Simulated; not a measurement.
The numbers below are computed, except where a source is named.
Pm2+, configuration [Xe] 4f5 (the NIST ground configuration). Code: a radial shooting solver on a logarithmic mesh with Libxc functionals. Model: Dirac Kohn-Sham, PBEsol, spin-unpolarised, spherical densities, point nucleus; open shells fill j = l - 1/2 first.

Normalised radial functions P(r) = r R(r) (large component), r in bohr:

```
   r/bohr * 4d3/2, o 4f5/2 (the largest magnitude, 1.29, reaches the edge; | marks zero, & curves that meet)
0.0008201                             &
 0.001103                             &
 0.001471                             &
 0.001977                             &
 0.002658                             &
 0.003574                             &
 0.004767                             &
 0.006409                             &
 0.008616                             &
  0.01158                             &
  0.01545                             &
  0.02077                             o*
  0.02793                             o*
  0.03725                             o *
  0.05008                             o   *
  0.06733                             o      *
  0.09053                             |o         *
   0.1207                             | o            *
   0.1623                             |   o           *
   0.2183                             |      o   *
   0.2934                           * |           o
   0.3914            *                |                o
   0.5262  *                          |                   o
   0.7075   *                         |                   o
   0.9512           *                 |                 o
    1.269                     *       |             o
    1.706                           * |         o
    2.293                             *     o
    3.058                             *  o
    4.112                             *o
    5.529                             &
    7.433                             &
```

4d3/2: eigenvalue -137.85 eV, 1 radial node at r = 0.283 bohr, <r> = 0.683 bohr, 90 % of the charge inside 1.03 bohr. 4f5/2: eigenvalue -15.308 eV, 0 radial nodes, <r> = 1.03 bohr, 90 % of the charge inside 1.82 bohr.

Cost: the calculation behind this took 0.23 s of wall time on one thread (processor not recorded).
